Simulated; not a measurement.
Question: Coulomb parameter of the 4f shell of the thulium ion Tm2+ in the model configuration [Xe] 4f11.5 5d1.5, as a second difference U = [E(n + 0.25) + E(n - 0.25) - 2 E(n)] / (0.25)^2 with all orbitals relaxed. "Bare": the charge of the atom changes with n. "Screened": the 5d shell takes up the change at fixed total charge, which measures U(4f,4f) + U(5d,5d) - 2 U(4f,5d). All-electron calculation, Dirac Kohn-Sham, BLYP, spin-unpolarised, spherical densities, point nucleus; open shells are shared between the two j in proportion to 2j + 1. Program: a radial shooting solver on a logarithmic mesh with Libxc functionals. Estimate both.

Answer: U(bare) = 18.197 eV, U(screened by 5d) = 5.668 eV.

Timing: 5 timed runs behind this took 0.18 to 0.19 s of wall time each (median 0.18 s), on one thread of AMD EPYC 7R43. The hosts were shared, so the times are rough.
